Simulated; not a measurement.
Reactions of `[OH][GeH]([SH])[SeH]`.

Isolated molecules relaxed with PBE0-D4/def2-TZVP; ΔE leaves out vibrations. CCSD(T)/CBS adds triple-zeta CCSD(T) − MP2 to the extrapolated MP2 energy (def2 sets, frozen cores). This one scheme is used for every species, atoms too. DFT in def2-TZVPP. B3LYP here is the variant with VWN-RPA as its local correlation; programs differ in this. No spin–orbit coupling; open shells (•) take unrestricted orbitals. Spin–orbit coupling would lower the free atoms: a little for O, S; clearly for Ge, Se. For Ge, Se outer-core shells are correlated without core-valence functions, so the limit isn't a true one: a few kJ/mol of doubt a bond, and 10 to 20 or more in all where bonds break to atoms. Scalar relativity is left out up to krypton. Each species was taken in one conformer, which may not be the lowest.

```csv
reaction,B3LYP-D4 (eV)
`[OH][GeH]([SH])[SeH]` + H₂ → `[OH][GeH2][SeH]` + H₂S,0.37
`[OH][GeH]([SH])[SeH]` → Ge• + 4 H• + O• + S• + Se•,24.36
`[OH][GeH]([SH])[SeH]` + fluoromethane → `[OH][GeH]([SH])[CH2]F` + H₂Se,0.94
`[OH][GeH]([SH])[SeH]` → `[OH][Ge][SH]` + H₂Se,0.88
`[OH][GeH]([SH])[SeH]` + `[SeH][SiH2][SeH]` → `[SeH][SiH]([SeH])[SeH]` + `[OH][GeH2][SH]`,0.01
`[OH][GeH]([SH])[SeH]` + `N=C[SiH3]` → `N=C([SiH3])[SeH]` + `[OH][GeH2][SH]`,0.79
```

Problem. Give the CCSD(T)/CBS values in the same order. (An estimate is asked.)

Solution. The program gave: 0.37, 24.84, 0.93, 1.07, -0.02, 0.83 eV.

Largest T1 diagnostic: 0.015, for `[OH][Ge][SH]`.

Wall-clock times of runs on species here (2 to 10 atoms): PBE0-D4/def2-TZVPP single point (13 runs), 0.05 to 8 s each; PBE0-D4/def2-TZVP vibrational analysis (10 runs), 0.15 s to 2.9 min each. They ran on 2 to 4 threads of various AMD EPYC and Arm Neoverse processors (where recorded). Some hosts were shared, and the program was a development build.
